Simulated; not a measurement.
Gas-phase electronic energies from the program, PBE0-D4/def2-TZVP geometries. CBS: MP2 limit from def2 TZ/QZ plus the TZ coupled-cluster correction, frozen cores. This one scheme is used for every species. DFT in def2-TZVPP. B3LYP here is the variant with VWN-RPA as its local correlation; programs differ in this. For Ga outer-core shells are correlated without core-valence functions, which leaves a few kJ/mol of doubt a bond. Scalar relativity is left out up to krypton. Each species was taken in one conformer, which may not be the lowest.

Consider the hydrogenolysis of the Si–Ga bond: `C[Si](C)(C)[Ga]([Cl])[Cl]` + H₂ → trimethylsilane + `[Cl][GaH][Cl]`.

| level | ΔE (kJ/mol) |
| --- | --- |
| LDA (SPW92) | 19.9 |
| B3LYP | 3.4 |
| RPA@PBE/def2-TZVPP | 11.3 |
| SCS-MP2/def2-QZVPP | 10.8 |

What does CCSD(T)/CBS give? (An estimate is asked.)

The calculation gave: +17.4 kJ/mol. The listed levels differ from it by 2.5, -14.0, -6.1, -6.6 kJ/mol.

Largest T1 diagnostic among the species: 0.011.

Leaving LDA and LC-ωPBE aside and taking each functional with its dispersion term where it has one, the values, not all of them listed here, spread over 29.2 kJ/mol, from B97M-V to revPBE-D4. The D4 term adds +18.6 kJ/mol with B3LYP and +11.1 kJ/mol with PBE0; it sums over pairs of atoms, weighted by their polarisabilities, and B3LYP, whose exchange is more repulsive, gets the larger term. From BLYP to BHLYP (50 % exact exchange), in def2-TZVPP and without D4, ΔE moves by −15.0 kJ/mol.

CCSD(T)/CBS has its own doubt, a few kJ/mol and more with outer-core shells, so smaller differences from it don't rank the levels.

Wall-clock times of runs on species here (2 to 16 atoms): CCSD(T)/def2-QZVPP single point, 0.15 s on 2 threads; PBE0-D4/def2-TZVP vibrational analysis (4 runs), 0.15 s to 4.1 min each on 2 to 4 threads, plus one NVIDIA H100 GPU for one of the runs. The processor was AMD EPYC 7R13 (where recorded). Some hosts and some GPUs were shared, so the times are rough. The program was a development build.
